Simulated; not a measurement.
Program: an electronic-structure code.

The input (input.yaml):

```yaml
crystal:
  periodic: [false, false, false]
  atoms:
    - { symbol: Si, position_ang: [0.3263, 0.333, 0.9951] }
    - { symbol: F, position_ang: [-0.3568, -1.5501, 1.0207] }
    - { symbol: H, position_ang: [1.5978, -0.3711, 0.922] }
    - { symbol: H, position_ang: [-0.9381, 0.5565, 1.6741] }
    - { symbol: "N", position_ang: [0.9676, 1.9295, 1.1796] }
    - { symbol: H, position_ang: [-0.7586, -0.904, -1.3206] }
    - { symbol: "N", position_ang: [-0.2653, 0.3085, -1.0416] }
    - { symbol: H, position_ang: [-0.8268, -1.9781, -0.0002] }
    - { symbol: O, position_ang: [-1.1348, -2.1221, -1.2251] }
    - { symbol: H, position_ang: [1.8902, 2.194, 0.8824] }
    - { symbol: H, position_ang: [0.3928, 2.7399, 1.3312] }
    - { symbol: H, position_ang: [-0.9859, 0.9972, -1.1903] }
    - { symbol: H, position_ang: [0.5162, 0.522, -1.6425] }
    - { symbol: H, position_ang: [-0.4245, -2.6554, -1.5848] }
magnetization:
  spin_polarized: true
basis:
  gaussian: { orbitals: def2-SVP }
hamiltonian:
  xc: { name: BHLYP }
  dispersion: d4
neb:
  order_check: false
  images: 5
  f_tol: 0.05
  max_iterations: 8
  final_atoms:
    - { symbol: Si, position_ang: [0.3263, 0.333, 0.9951] }
    - { symbol: F, position_ang: [-0.3568, -1.5501, 1.0207] }
    - { symbol: H, position_ang: [1.5978, -0.3711, 0.922] }
    - { symbol: H, position_ang: [-0.9381, 0.5565, 1.6741] }
    - { symbol: "N", position_ang: [0.9676, 1.9295, 1.1796] }
    - { symbol: H, position_ang: [-0.7586, -0.904, -1.3206] }
    - { symbol: "N", position_ang: [-0.2653, 0.3085, -1.0416] }
    - { symbol: H, position_ang: [-0.8268, -1.9781, -0.0002] }
    - { symbol: O, position_ang: [-1.1348, -2.1221, -1.2251] }
    - { symbol: H, position_ang: [1.8902, 2.194, 0.8824] }
    - { symbol: H, position_ang: [0.3928, 2.7399, 1.3312] }
    - { symbol: H, position_ang: [-0.9859, 0.9972, -1.1903] }
    - { symbol: H, position_ang: [0.5162, 0.522, -1.6425] }
    - { symbol: H, position_ang: [-0.4245, -2.6554, -1.5848] }
  initial_path: idpp
  optimiser: quickmin
```

Launched with:

```bash
$ dft run input.yaml --threads 4 --pin off --max-ram 5120MiB --backend cpu --events-out ev --progress --plain --runs-dir out
```

Q: What does the program answer?

A: The input was rejected before any iteration.

```
Error: YAML parse error: error: line 46 column 14: unknown variant `quickmin`, expected one of quadratic_models, fire, lbfgs
  --> <input>:46:14
   |
44 |     - { symbol: H, position_ang: [-0.4245, -2.6554, -1.5848] }
45 |   initial_path: idpp
46 |   optimiser: quickmin
   |              ^ unknown variant `quickmin`, expected one of quadratic_models, fire, lbfgs
```

Timing: the BHLYP-D4/def2-SVP path search behind this (14 atoms in its input) lasted 0.03 s of wall time on 4 threads of Arm Neoverse V1. The host was shared, and the program was a development build.
